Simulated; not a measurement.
Q: These are the eigenvalues of the occupied orbitals of an atom or ion with whole-number occupations (Ry). All-electron calculation, scalar-relativistic Kohn-Sham, LDA (Slater exchange, Perdew-Wang correlation), spin-unpolarised, spherical densities, finite nucleus; Fermi nuclear charge, rms radius of each element as measured or else 0.836 A^(1/3) + 0.57 fm. Program: a radial shooting solver on a logarithmic mesh with Libxc functionals.

1s: -9455.613
2s: -1800.334
2p: -1474.610
3s: -463.2829
3p: -373.7497
3d: -300.7639
4s: -123.3627
4p: -94.14657
4d: -66.41477
4f: -37.65051
5s: -30.49286
5p: -21.21318
5d: -11.90293
6s: -6.98951
6p: -4.67013
5f: -3.41048

Which element is it, and in what charge state? The configuration may be excited.

A: Z = 96, curium, charge +4: Cm4+ in [Rn] 5f6. The list shows which subshells hold electrons but not how many an open one holds; the 1s level, -4727.8 hartree, gives Z - s = 97.2 by -(Z - s)^2/2, which with screening and relativity narrows Z to a few neighbours, and the depths of the outer levels then fix element, charge and occupations together.

Run time: the run behind this took 0.13 s of wall time on one thread (processor not recorded).
